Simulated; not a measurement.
[Cu(C2H2)2]+ (C4H4Cu⁺), relaxed as a singlet with RKS B3LYP-D4/def2-SVP, starting from the GFN2-xTB geometry. Force threshold 0.02 eV/Å.

Start:

Cartesian coordinates in Å:
```
Cu 0.002 -0.009 -0.007
C -0.621 -1.715 1.081
C -0.859 -0.749 1.781
H -0.499 -2.674 0.643
H -1.139 -0.052 2.530
C 0.173 1.390 -1.587
C 1.305 1.074 -1.272
H -0.713 1.793 -2.008
H 2.352 0.942 -1.159
```

(1) Estimate the energy that the relaxation releases and the steps that it takes.

(2) Does the start keep its bonding and symmetry?

(3) Predict the relaxed structure.

Results:

(1) 1.7 kcal/mol, in 7 steps; 8.5 s on 4 threads of INTEL XEON PLATINUM 8581C on a shared host. No frequencies were taken in this run, so the end may be a saddle point.

(2) By distances, no bond broke or formed. The bond that changes most is C3–H5, from 1.06 to 1.08 Å (atoms count from 1). Point group D2 at the start, D2d at the end, both within 0.05 Å; within 0.015 Å the end is D2.

(3) 
```xyz
9

Cu    0.0000   -0.0002   -0.0002
C    -0.6793   -1.6994    1.0404
C    -0.7895   -0.7444    1.8039
H    -0.6485   -2.6391    0.5015
H    -0.9502   -0.0207    2.5944
C     0.1652    1.3260   -1.6268
C     1.3037    1.1178   -1.2176
H    -0.7614    1.6153   -2.1087
H     2.3600    1.0447   -0.9869
```
Bond lengths: 4 × C–Cu 2.11 Å; 2 × C–C 1.23 Å; 4 × C–H 1.08 Å.

Hardware used: 4 threads of Intel Xeon Platinum 8581C. The machine was shared with other jobs. The program was a development build.
